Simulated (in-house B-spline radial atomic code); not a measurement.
Bh. Computed with a B-spline radial atomic code. Model: all-electron spherical atom, spin shells full or empty, radial basis limit, no spin-orbit coupling, Breit or QED, empty-state partial waves extrapolated as (l+1/2)^-4, RPA, G0W0 and static COHSEX of the highest shell as one setting changes (uncorrelated shells keep exact exchange).

Without the two-electron picture change, core correlation of heavy ions comes too large.

Given: element Bh; charge 0; filled core Rn; hamiltonian one-electron scalar X2C; mean-field start Hartree-Fock; highest l of empty states 9; nuclear rms radius 5.9733 fm; highest mean-field shell 7s down.

Shell: 5f 7 7, 6d 5 0, 7s 1 1 (electrons up and down).

```csv
lowest nl shells left uncorrelated,RPA correlation energy (hartree),G0W0 level (eV),G0W0 minus most complete (meV),COHSEX level (eV),linearised minus solved G0W0 (meV)
0,-9.7452,-8.5126,0,-9.8303,-1.7
1,-9.3532,-8.5126,0,-9.8302,-1.7
2,-9.1075,-8.5128,-0.1,-9.8307,-1.7
3,-8.4206,-8.5125,0.1,-9.8301,-1.7
4,-8.2131,-8.5132,-0.6,-9.8319,-1.7
5,?,?,?,?,?
6,-6.4596,-8.5111,1.5,-9.8286,-1.7
7,-6.2727,-8.5138,-1.1,-9.8347,-1.7
8,-5.7029,-8.5135,-0.8,-9.8357,-1.7
9,-4.6965,-8.5088,3.8,-9.8286,-1.7
10,-3.2495,-8.4931,19.5,-9.8053,-1.7
11,-3.1054,-8.4986,14.1,-9.818,-1.7
12,-2.64,-8.4996,13.1,-9.8242,-1.7
13,-1.8093,-8.4871,25.5,-9.7992,-1.7
14,?,?,?,?,?
15,-1.0927,-8.4037,108.9,-9.7329,-1.4
16,-0.19609,-8.2003,312.4,-9.4227,-1
```

Problem. What follows for lowest nl shells left uncorrelated = 14?

Solution. RPA correlation energy -1.6392 hartree; G0W0 level -8.5039 eV; G0W0 minus most complete 8.7 meV; COHSEX level -9.8332 eV; linearised minus solved G0W0 -1.7 meV.

Problem. What follows for lowest nl shells left uncorrelated = 5?

Solution. RPA correlation energy -7.5626 hartree; G0W0 level -8.5129 eV; G0W0 minus most complete -0.3 meV; COHSEX level -9.8317 eV; linearised minus solved G0W0 -1.7 meV.

Timing: 17 timed runs behind this needed 2.3 to 18 s of wall time each (median 9.1 s), on one thread of Arm Neoverse V1. The hosts were shared with other jobs.
